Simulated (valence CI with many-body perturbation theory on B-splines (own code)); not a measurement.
**Rg XLIX: magnetic and hyperfine properties of the levels**

Computed by relativistic CI+MBPT: three valence electrons over a frozen Dirac-Fock core [Kr] 4d10 4f14, a basis of 11 s, 11 p, 10 d, 8 f, 5 g, 2 h functions for each j, with the one-electron correlation potential Σ1 (screened to all orders), the two-electron term Σ2, the three-electron term Σ3, Breit, model QED; selected single and double excitations, second order for the rest, scaled by the run's own slope (own B-spline code, finite nucleus).

The last digits are not significant, and no measured levels were compared; by estimate large intervals hold to a few tenths of a per cent, small ones and those within an open d or f shell to about a per cent. The list stops below the first excitations out of the core. The start configuration was taken from a lighter ion of the sequence.

A/g_I is the dipole constant over the nuclear g factor μ/I (μ in nuclear magnetons, uniformly magnetised nucleus), B/Q the quadrupole constant per barn. Both hold the static response of the core; the bare values leave it out. Large factors of s and p1/2 electrons are usually good to 5 to 10 %; those of open d and f shells near neutrality can be off by tens of per cent, and small factors of p3/2, d and f electrons come from cancelling terms and can be off by a factor of two or in sign, in half-filled shells by more. B is blank for J = 1/2, where it vanishes, and for nearly pure S terms. Energies count from the lowest level.

Levels are named by their leading jj configuration (3d3/2^4 stands for four electrons in 3d with j = 3/2), which in mixed levels can hold well under half, so a name can repeat and another be missing. Letters in brackets count levels of one name in rising energy.

| Level | E (eV) | g | A/g_I (MHz) | A/g_I bare | B/Q (MHz/b) | B/Q bare |
| --- | --- | --- | --- | --- | --- | --- |
| (5s^2 5p1/2) J=1/2 | 0.00 | 0.658 | 2440000 | 2360000 |  |  |
| (5s 5p1/2^2) J=1/2 | 110.83 | 2.058 | 5840000 | 5640000 |  |  |
| (5s^2 5p3/2) J=3/2 | 258.20 | 1.329 | 77800 | 72300 | 202000 | 193000 |
| (5s 5p1/2 5p3/2) J=3/2 [a] | 356.68 | 1.625 | 1060000 | 1020000 | 167000 | 160000 |
| (5s 5p1/2 5p3/2) J=5/2 | 364.41 | 1.337 | 1700000 | 1640000 | 170000 | 163000 |
| (5s 5p1/2 5p3/2) J=3/2 [b] | 373.54 | 1.025 | 193000 | 183000 | 103000 | 98400 |
| (5s 5p1/2 5p3/2) J=1/2 | 374.17 | 1.299 | -2600000 | -2520000 |  |  |

Cost: the run behind this took 1.7 min on one thread of Arm Neoverse V1. The host was shared with other jobs.
